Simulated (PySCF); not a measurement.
The PySCF input:
```python
from pyscf import gto, scf, dft, solvent

mol = gto.Mole()
mol.atom = '''
    Ge    0.032454   -0.021642    0.299600
    F     0.771473    1.471419   -0.518933
    F    -0.886865   -1.394470   -0.546312
'''
mol.basis = 'def2-svp'
mol.charge = 1
mol.spin = 1
mol.verbose = 4
mol.build()

mf = dft.UKS(mol)
mf.xc = 'b3lyp'
mf = mf.PCM()
mf.with_solvent.method = 'IEF-PCM'
mf.with_solvent.eps = 46.826
mf.kernel()
```

Q: What does this run give for the HOMO energy, number of basis functions, total energy, nuclear repulsion energy, Mulliken (on the basis functions themselves) charges in atom order, <S^2>?

A: 
```
Quantity                                                                                  Result
------------------------------------------------------------------  ----------------------------
HOMO energy                                                                            -12.03 eV
number of basis functions                                                                     60
total energy                                                                       -2276.0565 Eh
nuclear repulsion energy                                                             177.1571 Eh
Mulliken (on the basis functions themselves) charges in atom order  Ge1 1.44, F2 -0.22, F3 -0.22
<S^2>                                                                                      0.758
```

These values belong to the state on which the SCF converged, which isn't shown to be the lowest.
